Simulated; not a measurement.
One start relaxed at several levels (unnamed code in def2-TZVP with def2 ECPs; correlated levels with the program's default frozen cores; r2SCANh unrestricted, CAM-B3LYP unrestricted, MP2 restricted, CCSD(T) restricted): [BaCl]+, multiplicity 1.

```xyz
2

Ba    -0.7649    -0.7669    -0.7249
Cl     0.7649     0.7669     0.7249
```
Charge +1, spin multiplicity 1.

MP2 started from a stationary point reached with r2SCANh/def2-TZVP with def2 ECPs; CCSD(T) started from a stationary point reached with r2SCANh/def2-TZVP with def2 ECPs. Bonds are judged by distance (1.2 times the sum of covalent radii, 1.32 for bridging hydrogen, 1.5 where pieces are held stiffly; atoms across a flat four-ring of two O, N, S or halogen bridges, and doubly bridged s-block atoms, are not joined).

| level | first stationary point | lowering from it (kcal/mol) | final structure | point group | Ba–Cl bonds (Å) | lowest mode (cm⁻¹) | rough cost (core-s, shared machine) |
|---|---|---|---|---|---|---|---|
| r2SCANh | minimum | 0.0 | same bonds | C∞v | 2.587 | 333 | 40 |
| CAM-B3LYP | minimum | 0.0 | same bonds | C∞v | 2.589 | 333 | 30 |
| MP2 | minimum | 0.0 | same bonds | C∞v | 2.597 | 331 | 20 (from a pre-relaxed start) |
| CCSD(T) | minimum | 0.0 | same bonds | C∞v | ___ | ___ | 100 (from a pre-relaxed start) |

Task: Estimate the withheld CCSD(T) entries.

Result: 
- CCSD(T), Ba–Cl bonds (Å): 2.603
- CCSD(T), lowest mode (cm⁻¹): 328

No other multiplicity that converged ends lower. Spin–orbit coupling is left out, which matters for heavy atoms.
r2SCANh, CAM-B3LYP: At the end point <S²> = 0.00.
CCSD(T): Frozen orbitals beyond the core potentials: 5.
